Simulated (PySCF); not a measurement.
Choosing a molecule for a target property.

Species are written as SMILES; each is one conformer at its optimised geometry, gas phase, non-relativistic unless stated; the electronic structure was computed with PySCF and density fitting.

The conformers computed, where there is a choice (atom-mapped SMILES and torsion angles):
- `[CH:1]#[C:2][CH2:3][C@@H:4]([CH3:5])[NH:6][SiH3:7]`: C2–C3–C4–C5 -63°, C3–C4–N6–Si7 151°
- `[F:1][Si@H:2]([NH:3][SiH3:4])[C:5]1([CH2:6][SiH3:7])[CH2:8][CH2:9]1`: F1–Si2–N3–Si4 51°, F1–Si2–C5–C6 160°, Si2–C5–C6–Si7 64°
- `[CH3:1][C:2]1=[C:3]([F:4])[SiH2:5][Si@@H:6]1[CH:7]([F:8])[F:9]`: Si5–Si6–C7–F8 -20°
- `[CH3:1][C:2]([CH3:3])([CH3:4])[C:5]1=[CH:6][C:7]([F:8])([F:9])[CH2:10]1`: C1–C2–C5–C6 -119°
- `[CH3:1][CH2:2][C@@H:3]1[SiH2:4][Si@@H:5]([NH:6][SiH3:7])[C@@H:8]1[F:9]`: C1–C2–C3–Si4 -64°, Si4–Si5–N6–Si7 -163°

The conformers of `F[C@@H]1C[C@H]([SiH3])[Si@@H](N[SiH3])C1` and `F[C@@H]1CC[C@@](F)(C2CC2)C1` aren't listed.

Problem. Wanted: smallest rotational constant below 0.7 GHz (GFN2-xTB) and dipole moment above 2 D (PBE0/pcSseg-1), at GFN2-xTB geometries. Which candidate meets both?
A. `F[Si@H](N[SiH3])C1(C[SiH3])CC1`
B. `C(C#C)[C@H](N[SiH3])C`
C. `CC1=C(F)[SiH2][Si@@H]1C(F)F`
D. `CC(C)(C)C1=CC(F)(F)C1`

Solution. A. Computed values:
```
                       species  smallest rotational constant  dipole moment
F[Si@H](N[SiH3])C1(C[SiH3])CC1                     0.479 GHz         2.13 D
   CC1=C(F)[SiH2][Si@@H]1C(F)F                     0.629 GHz         1.83 D
         CC(C)(C)C1=CC(F)(F)C1                     0.732 GHz         3.35 D
         C(C#C)[C@H](N[SiH3])C                     1.048 GHz         0.75 D
```

Problem. Wanted: HOMO–LUMO gap between 6.6 eV and 7.7 eV (PBE0/pcSseg-1) and HOMO energy above -7 eV (PBE0/pcSseg-1), at GFN2-xTB geometries. Which candidate meets both?
A. `CC[C@@H]1[SiH2][Si@@H](N[SiH3])[C@@H]1F`
B. `F[C@@H]1C[C@H]([SiH3])[Si@@H](N[SiH3])C1`
C. `F[C@@H]1CC[C@@](F)(C2CC2)C1`
D. `CC1=C(F)[SiH2][Si@@H]1C(F)F`
E. `F[Si@H](N[SiH3])C1(C[SiH3])CC1`
F. `C(#C)C[C@H](N[SiH3])C`

Solution. F. Computed values:
```csv
species,HOMO–LUMO gap,HOMO energy
CC[C@@H]1[SiH2][Si@@H](N[SiH3])[C@@H]1F,6.28 eV,-6.89 eV
CC1=C(F)[SiH2][Si@@H]1C(F)F,6.94 eV,-7.57 eV
C(#C)C[C@H](N[SiH3])C,7.33 eV,-6.73 eV
F[C@@H]1C[C@H]([SiH3])[Si@@H](N[SiH3])C1,7.54 eV,-7.35 eV
F[Si@H](N[SiH3])C1(C[SiH3])CC1,7.93 eV,-7.69 eV
F[C@@H]1CC[C@@](F)(C2CC2)C1,9.19 eV,-8.13 eV
```

Timing: 7 timed runs behind this (PBE0/pcSseg-1 NMR shielding; inputs of 16 to 23 atoms) took 30 s to 1.8 min of wall time each (median 56 s), on one thread of various Arm Neoverse processors. The hosts were shared with other jobs, which can slow a run.
